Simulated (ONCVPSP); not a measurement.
## Pseudopotential generation for europium: ONCV, PBE, scalar-relativistic.

ONCVPSP 4.0.1 input, shortened (lines: element, Z, core and valence counts, functional; n l f; lmax; l rc ep ncon nbas qcut; lloc lpopt rc5 dvloc0; l nproj debl; icmod fcfact rcfact), PBE, scalar-relativistic:

```
  Eu 63.00   11    3        4      upf
    1    0    2.00
    2    0    2.00
    2    1    6.00
    3    0    2.00
    3    1    6.00
    3    2   10.00
    4    0    2.00
    4    1    6.00
    4    2   10.00
    5    0    2.00
    5    1    6.00
    4    3    6.00
    5    2    1.00
    6    0    2.00
    3
    0    2.75    0.00    4    7    3.00
    1    3.15    0.35    4    7    2.50
    2    3.30    0.00    4    9    5.60
    3    1.45    0.00    4    8   14.20
    4    5    1.35    0.00
    0    2    1.90
    1    2    1.70
    2    2    1.40
    3    2    1.10
    2    0.30    0.90
```

**Question.** Does the generator finish with these settings?

**Answer.** No. ONCVPSP 4.0.1 stopped with "optimize: ERROR ps0norm > uunorm, code will stop": the continuity conditions at rc already need more norm inside rc than the all-electron wave has, so norm conservation cannot be met. It happened in the s channel.

The ONCVPSP run behind this lasted 0.73 s of wall time on one thread (processor not recorded). Launch command: `oncvpsp.x < Eu.dat > Eu.out`.
